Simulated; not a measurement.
Program: an electronic-structure code.

The input (input.yaml):

```yaml
crystal:
  periodic: [false, false, false]
  atoms:
    - { symbol: C, position_ang: [-0.018529, 2.197064, 0.199387] }
    - { symbol: C, position_ang: [-0.007926, 0.862878, 0.079053] }
    - { symbol: C, position_ang: [0.002264, -0.393093, -0.034508] }
    - { symbol: Al, position_ang: [0.019765, -2.352678, -0.213362] }
    - { symbol: H, position_ang: [-0.781257, 2.804447, -0.310436] }
    - { symbol: H, position_ang: [0.73527, 2.715381, 0.810683] }
    - { symbol: H, position_ang: [0.898429, -2.800574, -1.438021] }
    - { symbol: H, position_ang: [-0.848016, -3.033425, 0.907204] }
total_charge: 1
magnetization:
  spin_polarized: true
basis:
  gaussian: { orbitals: def2-SVP }
hamiltonian:
  xc: r2scan
  dispersion: d4
neb:
  order_check: false
  images: 0
  f_tol: 0.03
  max_iterations: 6
  final_atoms:
    - { symbol: C, position_ang: [0.08621859, 1.23505324, -0.01914598] }
    - { symbol: C, position_ang: [-0.47580612, 0.19807924, 0.65878148] }
    - { symbol: C, position_ang: [-0.66981336, -1.08082644, 0.82018299] }
    - { symbol: Al, position_ang: [0.47897505, -0.91438726, -0.72031605] }
    - { symbol: H, position_ang: [-0.52182961, 1.82390655, -0.72212956] }
    - { symbol: H, position_ang: [0.97970577, 1.73366643, 0.38524298] }
    - { symbol: H, position_ang: [1.35573352, -1.3106421, -1.93719552] }
    - { symbol: H, position_ang: [-1.23318384, -1.68484967, 1.53457966] }
  initial_path:
    images:
      - { positions_ang: [[-0.018529, 2.197064, 0.199387], [-0.007926, 0.862878, 0.079053], [0.002264, -0.393093, -0.034508], [0.019765, -2.352678, -0.213362], [-0.781257, 2.804447, -0.310436], [0.73527, 2.715381, 0.810683], [0.898429, -2.800574, -1.438021], [-0.848016, -3.033425, 0.907204]] }
      - { positions_ang: [[-0.03818051, 2.15807387, 0.22074606], [-0.01212795, 0.82652982, 0.09502753], [0.0102265, -0.42618235, -0.02411005], [0.0482767, -2.39686792, -0.21322839], [-0.81330867, 2.75518269, -0.27185562], [0.71478985, 2.68348373, 0.81917307], [0.87835284, -2.91801232, -1.43234251], [-0.78802876, -2.68220751, 0.80658992]] }
      - { positions_ang: [[-0.05783202, 2.11908374, 0.24210511], [-0.0163299, 0.79018164, 0.11100205], [0.018189, -0.4592717, -0.0137121], [0.0767884, -2.44105784, -0.21309479], [-0.84536033, 2.70591837, -0.23327523], [0.69430971, 2.65158645, 0.82766315], [0.85827667, -3.03545064, -1.42666403], [-0.72804153, -2.33099002, 0.70597584]] }
      - { positions_ang: [[-0.07748353, 2.08009362, 0.26346417], [-0.02053185, 0.75383346, 0.12697658], [0.0261515, -0.49236106, -0.00331414], [0.1053001, -2.48524776, -0.21296118], [-0.877412, 2.65665406, -0.19469485], [0.67382956, 2.61968918, 0.83615322], [0.83820051, -3.15288896, -1.42098554], [-0.66805429, -1.97977254, 0.60536175]] }
      - { positions_ang: [[-0.09713503, 2.04110349, 0.28482322], [-0.02473381, 0.71748527, 0.14295111], [0.034114, -0.52545041, 0.00708381], [0.1338118, -2.52943768, -0.21282758], [-0.90946366, 2.60738975, -0.15611447], [0.65334941, 2.58779191, 0.84464329], [0.81812434, -3.27032728, -1.41530706], [-0.60806705, -1.62855505, 0.50474767]] }
      - { positions_ang: [[-0.05129663, 1.83959093, 0.20883092], [-0.13750188, 0.58763377, 0.2719087], [-0.14186784, -0.66429441, 0.2103586], [0.22010261, -2.12567508, -0.33969969], [-0.81255515, 2.41151895, -0.29761824], [0.7349385, 2.37426054, 0.72979321], [0.95252664, -2.78040599, -1.54577917], [-0.76434625, -1.6426287, 0.76220567]] }
      - { positions_ang: [[-0.00545822, 1.63807837, 0.13283862], [-0.25026996, 0.45778226, 0.40086629], [-0.31784968, -0.80313842, 0.4136334], [0.30639343, -1.72191247, -0.46657181], [-0.71564663, 2.21564815, -0.43912201], [0.81652759, 2.16072917, 0.61494313], [1.08692893, -2.29048469, -1.67625129], [-0.92062545, -1.65670236, 1.01966367]] }
      - { positions_ang: [[0.04038019, 1.43656581, 0.05684632], [-0.36303804, 0.32793075, 0.52982389], [-0.49383152, -0.94198243, 0.61690819], [0.39268424, -1.31814987, -0.59344393], [-0.61873812, 2.01977735, -0.58062579], [0.89811668, 1.9471978, 0.50009306], [1.22133122, -1.80056339, -1.8067234], [-1.07690465, -1.67077602, 1.27712167]] }
      - { positions_ang: [[0.08621859, 1.23505324, -0.01914598], [-0.47580612, 0.19807924, 0.65878148], [-0.66981336, -1.08082644, 0.82018299], [0.47897505, -0.91438726, -0.72031605], [-0.52182961, 1.82390655, -0.72212956], [0.97970577, 1.73366643, 0.38524298], [1.35573352, -1.3106421, -1.93719552], [-1.23318384, -1.68484967, 1.53457966]] }
```

Run as:

```bash
$ dft run input.yaml --threads 2 --pin off --max-ram 3072MiB --backend cpu --events-out ev --progress --plain --runs-dir out
```

**Question.** What does the program answer?

**Answer.** The program refused the input.

```
Error: 2 input errors — fix all and re-run
  1. invalid value for `neb.images`: must be ≥ 1; got 0
  2. invalid value for `neb.initial_path`: its number of entries is 9 where neb.images is 0 — a listed band holds both endpoints and every movable image in path order, neb.images + 2 = 2 entries, and is never re-spaced: set neb.images to 7, or list 2 entries
```

Run time: the r2SCAN-D4/def2-SVP path search behind this (8 atoms in its input) lasted 0.05 s of wall time on 2 threads of AMD EPYC 7R43 (Zen 3). The host was shared with other jobs. The program was a development build.
